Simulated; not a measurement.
The aim was a calculation of AlCl, charge -1, doublet, geometry from GFN2-xTB (such geometries of metal compounds can be far from the true shape) (a state made from the parent by changing its charge; the spin is typed, not shown lowest) (a gas-phase anion, which may not be bound at this level) with HF/def2-SVP.

Input for the program:
Input:
```yaml
crystal:
  periodic: [false, false, false]
  atoms:
    - {symbol: Al, position_ang: [-0.00000000, -0.00000000, -2.65510168]}
    - {symbol: Cl, position_ang: [0.00000000, 0.00000000, 2.03037186]}
basis:
  gaussian:
    orbitals: def2-SVP
hamiltonian:
  xc: hf
total_charge: -1
magnetization: {spin_polarized: true, initial_magnetization: 1}
```

It wrote (shortened):

```
Functional definition: HF
319 factors; integrals over basis functions are off by at most 6.0e-5 eV
mean field evaluation 1: about -19079.5512 eV, gradient 4.2e0 eV
mean field evaluation 2: about -19079.5539 eV, gradient 4.2e0 eV
mean field evaluation 4: about -19079.8416 eV, gradient 5.0e-1 eV
mean field evaluation 8: about -19079.8473 eV, gradient 4.8e-3 eV
mean field evaluation 16: about -19079.7241 eV, gradient 3.4e-1 eV
mean field evaluation 32: about -19077.5210 eV, gradient 6.6e0 eV
mean field evaluation 64: about -19079.5113 eV, gradient 9.9e-6 eV
mean field -19079.84733793 eV, -701.1714568839 hartree, gradient 1.4e-5 eV, S^2 0.760325; 3 other end points of the search recorded, 0 dependent functions left out
reference -19079.84733793 eV, -701.1714568839 hartree; 16, 15 occupied and 20, 21 virtual orbitals, 319 factors
Total energy: -19079.84733793 eV, -701.1714568839 hartree
```

Question: What went wrong, and how is it mended?

Answer: Coordinates in bohr were typed under position_ang. The run ends without an error, but with the wrong result: -701.17146 Eh against -701.23077 Eh for the correct input (37.22 kcal/mol). The sign is in the input: Al and Cl lie far beyond bonding distance. <S^2> gives no warning (0.76 against 0.77). Mend: convert them to ångström.
Input:
```diff
   atoms:
-    - {symbol: Al, position_ang: [-0.00000000, -0.00000000, -2.65510168]}
-    - {symbol: Cl, position_ang: [0.00000000, 0.00000000, 2.03037186]}
+    - {symbol: Al, position_ang: [-0.00000000, -0.00000000, -1.40501930]}
+    - {symbol: Cl, position_ang: [0.00000000, 0.00000000, 1.07442652]}
 basis:
```
